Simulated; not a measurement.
All-electron atom: No XCIX in [He] 2s2 (the NIST ground configuration).

All-electron calculation, non-relativistic Kohn-Sham, TPSS, spin-polarised, spherical densities, point nucleus; meta-GGA in the generalised Kohn-Sham scheme; relativity is left out, which matters for an element this heavy. Program: a radial shooting solver on a logarithmic mesh with Libxc functionals.

Energy parts (eV):
| part | energy |
|---|---|
| total | -349562.03 |
| kinetic | 349558.89 |
| electron-nucleus | -703421.26 |
| Hartree | 6574.56 |
| exchange-correlation | -2274.21 |

Orbitals (lengths in bohr, moments of r in powers of bohr; r(max) is where P^2 peaks):
orbital,occ.,eigenvalue (eV),<1/r>,r(max),<r^4>,<r>
1s,2,-138107.6,101.6,0.009831,2.125e-07,0.01477
2s,2,-33737.04,25.08,0.05198,0.00002830,0.05970

The highest occupied level is 2s at -33737 eV. The electron density at the nucleus is 7.522e+05 e/bohr^3. Virial ratio -V/T = 2.00001.

Empty levels of this run are not shown, since the potential may be unsettled where no density lies.

The run behind this took 0.04 s on one thread (processor not recorded).
